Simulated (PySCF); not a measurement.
Intended: BCl2, charge +1, singlet, geometry from GFN2-xTB (a state made from the parent by changing its charge), HF/pcseg-1 run with PySCF.

Input for PySCF:
```python
from pyscf import gto, scf

mol = gto.Mole()
mol.atom = '''
    Cl   -0.000000   -0.000000   -1.571527
    B     0.000000    0.000000    0.000000
    Cl    0.000000    0.000000    1.571527
'''
mol.basis = 'pcseg-1'
mol.charge = 1
mol.spin = 0
mol.verbose = 5
mol.unit = 'Bohr'
mol.build()

mf = scf.RHF(mol)
mf.kernel()
```

Output, abridged:

```
PySCF version 2.14.0

[INPUT] verbose = 5
[INPUT] max_memory = 4000
[INPUT] num. atoms = 3
[INPUT] num. electrons = 38
[INPUT] charge = 1
[INPUT] spin (= nelec alpha-beta = 2S) = 0
[INPUT] symmetry False subgroup None
[INPUT] Mole.unit = Bohr
[INPUT] Symbol           X                Y                Z      unit          X                Y                Z       unit  Magmom
[...]
[INPUT] ---------------- BASIS SET ----------------
[INPUT] l, kappa, [nprim/nctr], expnt,             c_1 c_2 ...
[INPUT] B
[...]
                                126.282           0.0460299    0    0
                                28.681            0.200656    0    0
                                7.88757            0.5    0    0
                                2.33465           0.477076    0    0
                                3.45968              0 -0.0703405    0
                                0.317058             0  0.5    0
                                0.0993303            0    0    1
[...]
                                1.20682           0.2178    0
                                0.327997           0.5    0
                                0.0864963            0    1
[...]
[INPUT] Cl
[...]
                                8420.32           0.0057082    0    0    0
                                1916.46           0.0292141    0    0    0
                                542.099           0.112411    0    0    0
                                175.74            0.313999    0    0    0
                                62.7191            0.5    0    0    0
                                23.4123           0.302077    0    0    0
                                52.2067              0 -0.0897496    0    0
                                5.66022              0 0.573007    0    0
                                2.2423               0  0.5    0    0
                                0.456488             0    0    1    0
                                0.159693             0    0    0    1
[...]
                                125.415           0.0300914    0    0
                                39.9394           0.129733    0    0
                                14.6334           0.341517    0    0
                                5.64837            0.5    0    0
                                2.1536            0.289333    0    0
                                1.0881               0 0.252417    0
                                0.387168             0  0.5    0
[...]
  7.41244911e-01  8.66829465e-01  8.66829465e-01  8.99098049e-01
  1.01649416e+00  1.68793418e+00  1.68793418e+00  2.13702684e+00
  2.13702684e+00  2.22572883e+00  2.64475209e+00  2.64475209e+00
  4.21751255e+00  8.02049195e+00]
E1 = -1675.417302904361  E2 = 536.7745109761747  Ecoul = 597.038829218091  Exc = -60.26431824191627
cycle= 7 E= -938.518963320724  delta_E= -9.45e-09  |g|= 1.28e-05  |ddm|= 0.000887
[...]
  mo_energy =
[-1.05142491e+02 -1.05142467e+02 -1.10263661e+01 -1.10213259e+01
 -8.83225352e+00 -8.52485417e+00 -8.45470860e+00 -8.45470860e+00
 -8.45464348e+00 -8.45464348e+00 -8.39158521e+00 -1.64720625e+00
 -1.51779281e+00 -1.29650617e+00 -1.29650617e+00 -8.96158738e-01
 -8.77073514e-01 -7.51424158e-01 -7.51424158e-01 -8.04261708e-02
 -8.04261708e-02 -3.83799665e-02  4.61693576e-02  4.81831162e-02
  4.81831162e-02  1.68590433e-01  2.32813646e-01  2.46191400e-01
  2.46191400e-01  4.09990129e-01  4.09990129e-01  5.89720595e-01
  5.89720595e-01  6.53175789e-01  6.53175789e-01  7.25445800e-01
  7.41245172e-01  8.66829338e-01  8.66829338e-01  8.99097786e-01
  1.01649450e+00  1.68793409e+00  1.68793409e+00  2.13702604e+00
  2.13702604e+00  2.22572879e+00  2.64475176e+00  2.64475176e+00
  4.21751119e+00  8.02048995e+00]
E1 = -1675.4173179240456  E2 = 536.774525995774  Ecoul = 597.0388464941976  Exc = -60.26432049842367
cycle= 8 E= -938.518963320809  delta_E= -8.55e-11  |g|= 1.28e-06  |ddm|= 6.32e-05
[...]
  mo_energy =
[-1.05142491e+02 -1.05142467e+02 -1.10263656e+01 -1.10213254e+01
 -8.83225331e+00 -8.52485364e+00 -8.45470809e+00 -8.45470809e+00
 -8.45464297e+00 -8.45464297e+00 -8.39158480e+00 -1.64720607e+00
 -1.51779266e+00 -1.29650603e+00 -1.29650603e+00 -8.96158431e-01
 -8.77073313e-01 -7.51424090e-01 -7.51424090e-01 -8.04260566e-02
 -8.04260566e-02 -3.83799428e-02  4.61694156e-02  4.81831680e-02
  4.81831680e-02  1.68590474e-01  2.32813759e-01  2.46191423e-01
  2.46191423e-01  4.09990267e-01  4.09990267e-01  5.89720696e-01
  5.89720696e-01  6.53175947e-01  6.53175947e-01  7.25445899e-01
  7.41245318e-01  8.66829524e-01  8.66829524e-01  8.99098013e-01
  1.01649464e+00  1.68793422e+00  1.68793422e+00  2.13702622e+00
  2.13702622e+00  2.22572899e+00  2.64475192e+00  2.64475192e+00
  4.21751141e+00  8.02049004e+00]
E1 = -1675.4173153905479  E2 = 536.7745234622746  Ecoul = 597.0388438255615  Exc = -60.264320363286856
Extra cycle  E= -938.518963320811  delta_E= -1.59e-12  |g|= 3.7e-07  |ddm|= 4.36e-06
converged SCF energy = -938.518963320811
```

What went wrong, and how is it mended?

unit='Bohr' was typed over coordinates in ångström. The run ends without an error, but with the wrong result: -938.51896 Eh against -943.35071 Eh for the correct input (4.83 Eh). Signs: nuclear repulsion 200.12 Eh in place of 105.90 Eh. Mend: drop the unit.
```diff
 mol.spin = 0
-mol.unit = 'Bohr'
 mol.build()
```
